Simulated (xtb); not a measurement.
xtb input (GFN-FF):

```bash
xtb mol.xyz --gfnff --opt tight --chrg 0 --uhf 0
```
mol.xyz:
```
14

C      1.59313510    -0.63906756    -0.11543434
C      1.43638359     0.92210247     0.21526977
C     -0.06425195     0.63991867     0.13555457
C      0.06425195    -0.63991867    -0.13555457
C     -1.43638359    -0.92210247    -0.21526977
C     -1.59313510     0.63906756     0.11543434
H      2.09495382    -0.84999760    -1.06186465
H      2.07230299    -1.22018753     0.67497161
H      1.85029781     1.58665927    -0.54570535
H      1.82764698     1.21646933     1.19113091
H     -1.82764698    -1.21646933    -1.19113091
H     -1.85029781    -1.58665927     0.54570535
H     -2.07230299     1.22018753    -0.67497161
H     -2.09495382     0.84999760     1.06186465
```

Output:

```
           -------------------------------------------------
          |                Calculation Setup                |
           -------------------------------------------------

          ==================== Thresholds ====================
          CN  :   150.00000
          rep :   500.00000
          disp:  2500.00000
          HB1 :   250.00000
          HB2 :   450.00000

          Pauling EN used:
          Z : 1  EN :  2.20
          Z : 6  EN :  2.55
          electric field strengths (au): 0.000

           -------------------------------------------------
          |           Force Field Initialization            |
           -------------------------------------------------

          distances ...
          ----------------------------------------
          generating topology and atomic info file ...
          pair mat ...
          computing topology distances matrix with Floyd-Warshall algo ...
          making topology EEQ charges ...
          #fragments for EEQ constrain: 1
          ----------------------------------------
          generating topology and atomic info file ...
          pair mat ...
          computing topology distances matrix with Floyd-Warshall algo ...
          making topology EEQ charges ...
          #fragments for EEQ constrain: 1
          rings ...
          # BATM   104
          # H in HB   0
          doing iterative Hueckel for 1 subsystem(s) ...

  atom   neighbors  erfCN metchar sp-hybrid imet pi  qest     coordinates
    1  C       4    3.64   0.00         3    0    0  -0.037    3.010589   -1.207663   -0.218139
    2  C       4    3.64   0.00         3    0    0  -0.037    2.714372    1.742521    0.406801
    3  C       3    3.21   0.00         2    0    1  -0.024   -0.121419    1.209271    0.256161
    4  C       3    3.21   0.00         2    0    1  -0.024    0.121419   -1.209271   -0.256161
    5  C       4    3.64   0.00         3    0    0  -0.037   -2.714372   -1.742521   -0.406801
    6  C       4    3.64   0.00         3    0    0  -0.037   -3.010589    1.207663    0.218139
    7  H       1    0.97   0.00         0    0    0   0.025    3.958889   -1.606263   -2.006633
    8  H       1    0.97   0.00         0    0    0   0.025    3.916085   -2.305820    1.275511
    9  H       1    0.97   0.00         0    0    0   0.025    3.496556    2.998351   -1.031234
   10  H       1    0.97   0.00         0    0    0   0.025    3.453752    2.298794    2.250911
   11  H       1    0.97   0.00         0    0    0   0.025   -3.453752   -2.298794   -2.250911
   12  H       1    0.97   0.00         0    0    0   0.025   -3.496556   -2.998351    1.031234
   13  H       1    0.97   0.00         0    0    0   0.025   -3.916085    2.305820   -1.275511
   14  H       1    0.97   0.00         0    0    0   0.025   -3.958889    1.606263    2.006633

          #atoms :   14
          #bonds :   15
          #angl  :   30
          #tors  :   48
          #nmol  :   1
          #optfrag :   1
[...]
C4-C3=1.3621         C4-C5=1.5248         C5-C4=1.5248         C5-C6=1.5365         C5-H11=1.1005        C5-H12=1.1005
C6-C3=1.5248         C6-C5=1.5365         C6-H13=1.1005        C6-H14=1.1005        H7-C1=1.1005         H8-C1=1.1005
H9-C2=1.1005         H10-C2=1.1005        H11-C5=1.1005        H12-C5=1.1005        H13-C6=1.1005        H14-C6=1.1005
 C  H  Rav=1.1005 sigma=0.0000  Rmin=1.1005  Rmax=1.1005     8
 C  C  Rav=1.5049 sigma=0.0585  Rmin=1.3621  Rmax=1.5365     7

 selected bond angles (degree)
 --------------------
C4-C1-C2= 86.72                H7-C1-C2=115.01                H7-C1-C4=113.05                H8-C1-C2=115.01
H8-C1-C4=113.05                H8-C1-H7=111.82                C3-C2-C1= 86.72                H9-C2-C1=115.06
H9-C2-C3=112.99                H10-C2-C1=115.06               H10-C2-C3=112.99               H10-C2-H9=111.83
C4-C3-C2= 93.28                C6-C3-C2=173.44                C6-C3-C4= 93.28                C3-C4-C1= 93.28
C5-C4-C1=173.44                C5-C4-C3= 93.28                C6-C5-C4= 86.72                H11-C5-C4=112.99
H11-C5-C6=115.05               H12-C5-C4=112.99               H12-C5-C6=115.05               H12-C5-H11=111.85
C5-C6-C3= 86.72                H13-C6-C3=113.00               H13-C6-C5=115.03               H14-C6-C3=113.00
H14-C6-C5=115.03               H14-C6-H13=111.86

 selected dihedral angles (degree)
 ---------------------------------
C3-C2-C1-C4=  0.00            C3-C2-C1-H7=113.96            C3-C2-C1-H8=246.04            H9-C2-C1-C4=246.10
H9-C2-C1-H7=  0.06            H9-C2-C1-H8=132.15            H10-C2-C1-C4=113.90           H10-C2-C1-H7=227.85
H10-C2-C1-H8=359.94           C4-C3-C2-C1=  0.00            C4-C3-C2-H9=115.88            C4-C3-C2-H10=244.12
C6-C3-C2-C1=180.00            C6-C3-C2-H9=295.88            C6-C3-C2-H10= 64.12           C3-C4-C1-C2=  0.00
C3-C4-C1-H7=244.16            C3-C4-C1-H8=115.84            C5-C4-C1-C2=180.00            C5-C4-C1-H7= 64.16
C5-C4-C1-H8=295.84            C1-C4-C3-C2=  0.00            C1-C4-C3-C6=180.00            C5-C4-C3-C2=180.00
C5-C4-C3-C6=  0.00            C6-C5-C4-C1=180.00            C6-C5-C4-C3=  0.00            H11-C5-C4-C1=295.88
H11-C5-C4-C3=115.88           H12-C5-C4-C1= 64.12           H12-C5-C4-C3=244.12           C5-C6-C3-C2=180.00
C5-C6-C3-C4=  0.00            H13-C6-C3-C2= 64.14           H13-C6-C3-C4=244.14           H14-C6-C3-C2=295.86
H14-C6-C3-C4=115.86           C3-C6-C5-C4=  0.00            C3-C6-C5-H11=246.11           C3-C6-C5-H12=113.89
H13-C6-C5-C4=113.91           H13-C6-C5-H11=  0.00          H13-C6-C5-H12=227.80          H14-C6-C5-C4=246.09
H14-C6-C5-H11=132.20          H14-C6-C5-H12=  0.00
           -------------------------------------------------
          |                Final Singlepoint                |
           -------------------------------------------------
         :::::::::::::::::::::::::::::::::::::::::::::::::::::
         ::                     SUMMARY                     ::
         :::::::::::::::::::::::::::::::::::::::::::::::::::::
         :: total energy              -2.388752198687 Eh    ::
         :: gradient norm              0.000343806744 Eh/a0 ::
         ::.................................................::
         :: bond energy               -2.616080171094 Eh    ::
         :: angle energy               0.047186105376 Eh    ::
         :: torsion energy             0.010961749906 Eh    ::
         :: repulsion energy           0.179337715296 Eh    ::
         :: electrostat energy        -0.003815801347 Eh    ::
Note: The following floating-point exceptions are signalling: IEEE_UNDERFLOW_FLAG IEEE_DENORMAL
normal termination of xtb
         :: dispersion energy         -0.006898646363 Eh    ::
         :: HB energy                  0.000000000000 Eh    ::
         :: XB energy                  0.000000000000 Eh    ::
         :: bonded atm energy          0.000556849538 Eh    ::
         :: external energy            0.000000000000 Eh    ::
         :: add. restraining           0.000000000000 Eh    ::
         :: total charge              -0.000000000000 e     ::
         :::::::::::::::::::::::::::::::::::::::::::::::::::::

           -------------------------------------------------
          |                Property Printout                |
           -------------------------------------------------

molecular dipole:
                 x           y           z       tot (Debye)
 q only:        0.000       0.000       0.000       0.000
           -------------------------------------------------
          |                Geometry Summary                 |
           -------------------------------------------------

      molecular mass/u    :       80.1279414
   center of mass at/Å    :       -0.0001053      -0.0000713      -0.0000166
  moments of inertia/u·Å² :        0.5847581E+02   0.1479613E+03   0.1930390E+03
rotational constants/cm⁻¹ :        0.2882839E+00   0.1139327E+00   0.8732760E-01

 * 15 selected distances

     #   Z          #   Z                                           value/Å
     1   6 C        2   6 C                                       1.5365314 (max)
     2   6 C        3   6 C                                       1.5247684
     1   6 C        4   6 C                                       1.5248035
     3   6 C        4   6 C                                       1.3620695
     4   6 C        5   6 C                                       1.5248229
     3   6 C        6   6 C                                       1.5248407
     5   6 C        6   6 C                                       1.5365179
     1   6 C        7   1 H                                       1.1004818
     1   6 C        8   1 H                                       1.1004818
     2   6 C        9   1 H                                       1.1004800
     2   6 C       10   1 H                                       1.1004800
     5   6 C       11   1 H                                       1.1004725 (min)
     5   6 C       12   1 H                                       1.1004725
     6   6 C       13   1 H                                       1.1004845
     6   6 C       14   1 H                                       1.1004845

 * 2 distinct bonds (by element types)

   Z      Z             #   av. dist./Å        max./Å        min./Å
   1 H    6 C           8     1.1004797     1.1004845     1.1004725
   6 C    6 C           7     1.5049078     1.5365314     1.3620695

optimized geometry written to: xtbopt.xyz

           -------------------------------------------------
          | TOTAL ENERGY               -2.388752198687 Eh   |
          | GRADIENT NORM               0.000343806744 Eh/α |
           -------------------------------------------------
########################################################################
[WARNING] Runtime exception occurred
-1- gfnff_setup: Could not read topology file.
########################################################################

------------------------------------------------------------------------
------------------------------------------------------------------------
 total:
 SCF:
 ANC optimizer:
```
